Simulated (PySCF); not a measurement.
## Computed structure and properties of Ce(NCS)4

System: Ce(NCS)4 (singlet); start: template (Td). Method: PySCF 2.14.0, RKS TPSS, Ce lcecp-2-SVP with ECP46, N def2-SVP, C def2-SVP, S def2-SVP; non-relativistic Hamiltonian with scalar-relativistic core potentials where named; density fitting; no spin-orbit coupling.

Input of the relaxation:

```python
mol = gto.M(atom='''
Ce    -0.00000     0.00000    -0.00000
N      1.32490     1.32490     1.32490
C      2.01190     2.01190     2.01190
S      2.94150     2.94150     2.94150
N     -1.32490    -1.32490     1.32490
C     -2.01190    -2.01190     2.01190
S     -2.94150    -2.94150     2.94150
N      1.32490    -1.32490    -1.32490
C      2.01190    -2.01190    -2.01190
S      2.94150    -2.94150    -2.94150
N     -1.32490     1.32490    -1.32490
C     -2.01190     2.01190    -2.01190
S     -2.94150     2.94150    -2.94150''',
    basis={'Ce': 'lcecp-2-SVP', 'N': 'def2-SVP', 'C': 'def2-SVP', 'S': 'def2-SVP'},
    ecp={'Ce': 'lcecp-2-SVP'},
    charge=0, spin=0)
mf = dft.RKS(mol, xc='TPSS')
mf.grids.atom_grid = (50, 194)  # f atoms: unpruned, at least (60, 302)
mf = mf.density_fit()  # fitting sets: Ce AutoAux, N def2-universal-JKFIT, C def2-universal-JKFIT, S def2-universal-JKFIT
mf.conv_tol = 1e-08; mf.max_cycle = 55
mf.kernel(dm0)  # dm0: converged density of the start geometry
# quasi-Newton relaxation in Cartesian coordinates to a largest gradient under 0.00045 Eh/bohr, steps kept in the point group
```

Run from Python with OMP_NUM_THREADS=4; the lines above give its settings. Where DIIS fails, smearing, a level shift and second-order steps follow.
It took 57 s on 4 threads of AMD EPYC 9R45 96-Core Processor (Zen 5), with other jobs on the host, from the converged density of the start.

Course of the relaxation:

```
step  energy above end (eV)  largest force component within the symmetry (eV/Å)
   0                 0.4299                                               2.160
   1                 0.1379                                               1.042
   2                 0.0236                                               0.302
   3                 0.0001                                               0.051
   4                 0.0000                                               0.006
   5                 0.0000                                               0.001
```

Relaxed geometry (Td):

```xyz
13

Ce    0.0000    0.0000    0.0000
N     1.2763    1.2763    1.2763
C     1.9801    1.9801    1.9801
S     2.8933    2.8933    2.8933
N    -1.2763   -1.2763    1.2763
C    -1.9801   -1.9801    1.9801
S    -2.8933   -2.8933    2.8933
N     1.2763   -1.2763   -1.2763
C     1.9801   -1.9801   -1.9801
S     2.8933   -2.8933   -2.8933
N    -1.2763    1.2763   -1.2763
C    -1.9801    1.9801   -1.9801
S    -2.8933    2.8933   -2.8933
```

| contact | Å |
| --- | --- |
| Ce1–N2 (NCS) | 2.211 |
| Ce1–N5 (NCS) | 2.211 |
| Ce1–N8 (NCS) | 2.211 |
| Ce1–N11 (NCS) | 2.211 |

On the finer grid (75, 302):

- HOMO: not given (4f levels lie in the core)
- LUMO: not given (4f levels lie in the core)
- Dipole about the centre of mass: 0.00 D
- Set of Mulliken populations of Ce1 outside the core potential: s 2.16, p 6.18, d 1.92, f 0.12
- D3(BJ) dispersion energy (not in the energies): -0.625 eV

| atom | Mulliken (e) | Löwdin (e) | spin (e) |
| --- | --- | --- | --- |
| Ce1 | 1.62 | 1.20 | 0.00 |
| N2 | -0.37 | -0.31 | 0.00 |
| C3 | 0.05 | -0.10 | 0.00 |
| S4 | -0.08 | 0.11 | 0.00 |
| N5 | -0.37 | -0.31 | 0.00 |
| C6 | 0.05 | -0.10 | 0.00 |
| S7 | -0.08 | 0.11 | 0.00 |
| N8 | -0.37 | -0.31 | 0.00 |
| C9 | 0.05 | -0.10 | 0.00 |
| S10 | -0.08 | 0.11 | 0.00 |
| N11 | -0.37 | -0.31 | 0.00 |
| C12 | 0.05 | -0.10 | 0.00 |
| S13 | -0.08 | 0.11 | 0.00 |

The large-core potential holds the 4f shell empty.

No frequency check is given for this geometry.

Taking off one NCS (charge -1, singlet; the rest: singlet) in vacuum, both parts rigid, costs 8.04 eV; the small basis without counterpoise inflates it. Most of it is the attraction of opposite charges; other ways to part are cheaper, and one spin state was tried for the rest.

Rigid scan of NCS along the line from its metal:

(distance to N2 (Å), energy (eV)): (1.91, 1.040), (2.01, 0.398), (2.11, 0.085), (2.21, 0.000), (2.31, 0.070), (2.41, 0.240), (2.61, 0.741), (2.91, 1.589)

One start shape was tried, so this needn't be the lowest isomer.
